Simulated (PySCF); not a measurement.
## Lr⁶⁸⁺: ionisation energy

Lr⁶⁸⁺ [Ar] 3d10 4s2 4p5 (2P) → Lr⁶⁹⁺ [Ar] 3d10 4s2 4p4 (3P), as a difference of total energies. All numbers are calculated (PySCF 2.14, the spin-free X2C one-electron Hamiltonian (Gaussian nucleus), in an uncontracted even-tempered set (17 s from 12 bohr⁻², ratio 2.5; 14 p from 15 bohr⁻², ratio 2.5; 7 d from 27 bohr⁻², ratio 2.5; 4 f from 74 bohr⁻², ratio 2.7; 4 g from 110 bohr⁻², ratio 2.7)). Correlated levels: outer shells: [Ne] frozen; virtual orbitals above 40 to 60 times the deepest correlated orbital energy dropped. The calculations carry no spin-orbit coupling.

```tsv
method	ionisation energy (eV)
UHF	5228.9
LDA	5232.0
PBE	5231.3
PBE0	5231.1
r2SCAN	5231.3
B3LYP	5231.7
BLYP	5231.5
MP2 (outer shells)	5230.6
SCS-MP2 (outer shells)	5230.5
```

Spin-orbit coupling is strong in these open shells (close to jj coupling). The scalar numbers leave it out and a first-order estimate fails, so it can dominate the gap to the real levels.

Breit and QED terms and the two-electron picture change are absent.

For comparison: 5070 ± 50 eV (theoretical estimate listed by NIST; NIST Atomic Spectra Database, ionization energies).
